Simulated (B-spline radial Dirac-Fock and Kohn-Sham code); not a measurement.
Atomic einsteinium: differential elastic cross section for electrons at 5 keV

These are calculated numbers from a radial B-spline solver; the model is relativistic (Dirac) partial waves in the static field of the Dirac-Fock atom with Furness-McCarthy exchange, without polarisation or absorption potentials.

The run's input, task.json:

```json
{"items": [{
  "Z": 99,
  "q": 0,
  "cfg": [[1, 0, 2], [2, 0, 2], [2, 1, 6], [3, 0, 2], [3, 1, 6], [3, 2, 10], [4, 0, 2], [4, 1, 6], [4, 2, 10], [4, 3, 14], [5, 0, 2], [5, 1, 6], [5, 2, 10], [5, 3, 11], [6, 0, 2], [6, 1, 6], [7, 0, 2]],
  "A": 252,
  "rrms": 5.8505,
  "do": "elastic",
  "energies": [[5000, 0]],
  "theta": [0, 1, 2, 3, 5, 7, 10, 15, 20, 25, 30, 40, 50, 60, 70, 80, 90, 100, 110, 120, 130, 140, 150, 160, 170, 180]
}]}
```

Launch: `python xray2_run.py task.json out`

| θ (°) | dσ/dΩ (a₀²/sr) | Sherman function |
| --- | --- | --- |
| 0 | 454 | 0.000 |
| 1 | 362 | 0.000 |
| 2 | 214 | 0.000 |
| 3 | 120 | 0.000 |
| 5 | 44.6 | 0.000 |
| 7 | 19.1 | 0.001 |
| 10 | 6.70 | 0.002 |
| 15 | 2.11 | -0.001 |
| 20 | 0.976 | -0.011 |
| 25 | 0.535 | -0.020 |
| 30 | 0.324 | -0.015 |
| 40 | 0.150 | 0.049 |
| 50 | 0.0799 | 0.094 |
| 60 | 0.0465 | -0.009 |
| 70 | 0.0338 | -0.198 |
| 80 | 0.0323 | -0.194 |
| 90 | 0.0330 | -0.019 |
| 100 | 0.0291 | 0.183 |
| 110 | 0.0193 | 0.384 |
| 120 | 0.00928 | 0.470 |
| 130 | 0.00857 | -0.245 |
| 140 | 0.0248 | -0.351 |
| 150 | 0.0582 | -0.215 |
| 160 | 0.0993 | -0.120 |
| 170 | 0.133 | -0.054 |
| 180 | 0.146 | 0.000 |

Problem. What integrated cross sections go with this distribution?

Solution. The total elastic cross section is 5.76 a₀², the first transport cross section 0.534 a₀² and the second, weighted with (3/2) sin²θ, 0.643 a₀². The mean deflection is ⟨1 − cos θ⟩ = 0.0927, and 3.5 % of the collisions scatter beyond 90°.

On this grid of angles the cross section has minima near 80°, 130°.

Phase shifts modulo π (rad) for κ = −1 to −5: 0.070, 1.095, -0.560, 1.198, 0.139.
